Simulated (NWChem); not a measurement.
|  | SMILES | formula | geometry optimised at |
|---|---|---|---|
| A | FC(=C=C(F)F)F | C3F4 | PBE-D3(BJ)/def2-SVP |
| B | C[Te]N | CH5NTe | PBE0/def2-SVP |
| C | S[Si](F)(F)S | SiH2S2F2 | PBE0/def2-SVP |
| D | [SiH]([SiH3])([SiH3])F | Si3H7F | PBE0/def2-SVP |

Rank by dipole moment, lowest first, as NWChem gives it at Hartree-Fock/def2-SVP; def2 core potentials past Kr. Flexible species stand in one conformer each, which need not be the lowest.

A (0.00 D), D (1.53 D), B (2.28 D), C (2.61 D)
